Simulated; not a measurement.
# Four-centre ligand exchange

Start structure (CH7BO3, singlet), relaxed at PBE0-D4/def2-TZVP:

| atom | x (Å) | y (Å) | z (Å) |
| --- | --- | --- | --- |
| B1 | -1.1695 | -1.3417 | 0.6422 |
| H2 | -0.1717 | -1.4655 | 1.2895 |
| O3 | -2.2939 | -2.0708 | 0.8618 |
| O4 | -1.1738 | -0.4215 | -0.3599 |
| H5 | 0.4772 | 0.3235 | -1.0757 |
| O6 | 1.3361 | 0.6797 | -1.3334 |
| C7 | 1.7118 | 1.6421 | -0.3832 |
| H8 | -2.2108 | -2.6965 | 1.5833 |
| H9 | -2.0096 | -0.3895 | -0.8372 |
| H10 | 1.8085 | 1.2209 | 0.6267 |
| H11 | 2.6870 | 2.0345 | -0.6773 |
| H12 | 1.0086 | 2.4847 | -0.3368 |

The step: BH₃O₂ ([OH][BH][OH]) + CH₄O ([CH3][OH]) → CH₅BO₃ ([CH3][O][B]([OH])[OH]) + H₂; bonds formed: B1–O6, H2–H5; bonds broken: B1–H2, H5–O6. Basis: def2-TZVPP and def2-QZVPP; cores frozen in the correlated methods. Extrapolation: Hartree–Fock as exp(−7.88 √X), correlation as X^−2.97. Energies below are by CCSD(T) at an estimated basis limit (MP2 extrapolated from triple and quadruple zeta, plus CCSD(T) − MP2 in triple zeta).

Problem. What are the electronic barrier and the energy of the step, from the start structure to the end structure? (To be estimated.)

Solution. Computed: Barrier 34.72 kcal/mol; step energy -21.38 kcal/mol (downhill); reverse barrier, their difference, 56.10 kcal/mol. Barrier and step energy count from the start structure, the reverse barrier from the end structure.

The saddle point: One imaginary mode of 1406i cm⁻¹.
```tsv
pair	start (Å)	saddle (Å)	end (Å)
B1–O6	3.78	1.58	1.36
H2–H5	3.04	1.07	0.75
B1–H2	1.20	1.43	3.83
H5–O6	0.96	1.19	2.66
```

Zero-point energy (harmonic, PBE0-D4): ZPE is 60.05 kcal/mol at the start and 56.98 kcal/mol at the saddle, so the barrier goes from 34.72 to 31.65 kcal/mol.

The T1 diagnostic stays at or below 0.013.

The step is the kind of ligand exchange by which a precursor binds to a hydroxyl group, or is hydrolysed, in atomic layer deposition of oxides.

Labels in which every atom is bracketed show which atoms are joined, not bond orders.

For scale, one of the runs: CCSD(T)/def2-TZVPP, 253 basis functions, launched by `dft run in.yaml --threads 8 --pin off --events-out ev --progress --plain --max-ram 19148MiB`. The run took 67 s on 8 CPU threads of an Intel Xeon Platinum 8259CL (shared host), with 6.1 GiB of host memory at its peak.
